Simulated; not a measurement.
Th LXXV, 16 electrons, occupied as [Ne] 3s2 3p4. All-electron calculation, scalar-relativistic Kohn-Sham, PBEsol, spin-polarised, spherical densities, finite nucleus; open shells are filled with parallel spins first (spin-orbit coupling, left out, can overturn this in heavy ions); Fermi nuclear charge, rms radius 5.7848 fm. Program: a radial shooting solver on a logarithmic mesh with Libxc functionals.

Unscreened Slater integrals over Kohn-Sham orbitals (eV). They are taken over the spin-up orbitals.

\begin{tabular}{lr}
integral & value \\ \hline
F0(3p,3p) & 169.90 \\
F2(3p,3p) & 84.450 \\
F0(3p,3s) & 169.97 \\
G1(3p,3s) & 110.38 \\
F0(3p,2p) & 225.02 \\
F2(3p,2p) & 58.603 \\
G0(3p,2p) & 23.770 \\
G2(3p,2p) & 26.333 \\
F0(3s,3s) & 170.46 \\
F0(3s,2p) & 222.33 \\
G1(3s,2p) & 23.812 \\
F0(2p,2p) & 457.50 \\
F2(2p,2p) & 215.20 \\
\end{tabular}

Derived for the open shells (J is the average intra-shell exchange parameter used in DFT+U). 3p: J = F2/5 = 16.89 eV.

Cost: the calculation behind this took 0.1 s of wall time on one thread (processor not recorded).
